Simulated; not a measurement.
Reactions of `O=C=[N][GeH]([Cl])[Cl]`.

Gas-phase electronic energies from the program, PBE0-D4/def2-TZVP geometries. CBS: MP2 limit from def2 TZ/QZ plus the TZ coupled-cluster correction, frozen cores. This one scheme is used for every species. Open shells (•) are unrestricted, without spin–orbit coupling. For Ge outer-core shells are correlated without core-valence functions, which leaves a few kJ/mol of doubt a bond. Scalar relativity is left out up to krypton. Each species was taken in one conformer, which may not be the lowest.

Task: Order these by ΔE at CCSD(T)/CBS, lowest first. (Best estimate.)
A. `O=C=[N][GeH]([Cl])[Cl]` → `[Cl][GeH][Cl]`• + `[N]=C=O`•
B. `O=C=[N][GeH]([Cl])[Cl]` + `[OH][Al]([F])[Cl]` → `[OH][GeH]([Cl])[Cl]` + `O=C=[N][Al]([F])[Cl]`
C. `O=C=[N][GeH]([Cl])[Cl]` + CH₃NH₂ → `C[NH][GeH]([Cl])[Cl]` + `N=C=O`
D. `O=C=[N][GeH]([Cl])[Cl]` + HCl → `[Cl][GeH]([Cl])[Cl]` + `N=C=O`

Result: D (-21.0 kJ/mol), B (+2.8 kJ/mol), C (+20.7 kJ/mol), A (+434.2 kJ/mol).

Largest T1 diagnostic: 0.026, for `[N]=C=O`•, so its coupled-cluster energy is less sure.

Wall times of runs on species here (2 to 10 atoms): PBE0-D4/def2-TZVP relaxation (11 runs), 0.65 to 72 s each; PBE0-D4/def2-TZVP vibrational analysis (11 runs), 1.5 s to 6 min each. They ran on 2 to 4 threads of various AMD EPYC and Arm Neoverse processors (where recorded). Some hosts were shared, so the times are rough. The program was a development build.
